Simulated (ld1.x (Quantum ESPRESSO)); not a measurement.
How hard is this zinc (Zn) ultrasoft potential?

```
Element                 : Zn (Z = 30)
Generator               : ld1.x (Quantum ESPRESSO) 7.5
Type                    : ultrasoft
Functional              : LDA (PZ)
Relativity              : scalar-relativistic
Frozen core             : [Ne] 3s2
Valence charge          : 18
Reference configuration : 3p6 3d10 4s1.5 4p0.5
Partial waves           : 4s (bound): rcut 1.70, rcutus 2.05 bohr; 4s channel at 0.25 Ry: rcut 1.70, rcutus 2.05 bohr; 3p (bound): rcut 1.10, rcutus 1.45 bohr; 4p (bound): rcut 1.10, rcutus 1.45 bohr; 3d (bound): rcut 1.05, rcutus 1.45 bohr; 3d channel at 0.45 Ry: rcut 1.05, rcutus 1.45 bohr; 4f channel at 0.1 Ry: rcut 1.55, rcutus 1.70 bohr
Local potential         : all-electron potential smoothed inside 2.00 bohr (lloc = -2)
Core correction         : a·sin(br)/r model core, default radius (core density twice the valence density)
Augmentation charge     : PSQ, inside the norm-conserving radii
```

The pseudo-atom Hamiltonian at the reference potential is diagonalised in spherical Bessel functions j_l(qr) that vanish at 20 bohr, with q² up to the cutoff. All-electron valence levels (Ry): 4s -0.5138, 3p -6.2056, 4p -0.1328, 3d -0.8504.

Problem. How do the lowest levels (Ry) of each channel move with the cutoff, and are there ghosts?

Solution.

```tsv
cutoff (Ry)	s #1	s #2	p #1	p #2	d #1	d #2	f #1	Σ f·Δε (mRy)
8	-0.5138	-0.0203	-4.7965	-0.0525	0.0434	0.1187	0.0993	17434.5
15	-0.5141	-0.0203	-5.9424	-0.0725	-0.2146	0.0497	0.0993	7968.8
25	-0.5141	-0.0203	-6.1731	-0.0811	-0.6959	0.0475	0.0993	1767.0
40	-0.5141	-0.0203	-6.2044	-0.0941	-0.8417	0.0472	0.0993	114.8
50	-0.5141	-0.0203	-6.2049	-0.1155	-0.8495	0.0471	0.0993	23.0
70	-0.5141	-0.0203	-6.2055	-0.1320	-0.8500	0.0471	0.0993	5.7
100	-0.5141	-0.0203	-6.2056	-0.1328	-0.8504	0.0471	0.0993	1.1
140	-0.5141	-0.0203	-6.2056	-0.1329	-0.8504	0.0471	0.0993	0.3
400	-0.5141	-0.0203	-6.2057	-0.1330	-0.8504	0.0471	0.0993	0.0
```

Result: no extra level below or beside the all-electron valence levels (s, p, d, f tested); 10 mRy is reached at 70 Ry and 1 mRy at 110 Ry.

Test run stopped at test 5 of 9 (negative rho), 3 before it not solved.

Timing: the calculation behind this needed 3.1 s (wall time) on one thread (processor not recorded).
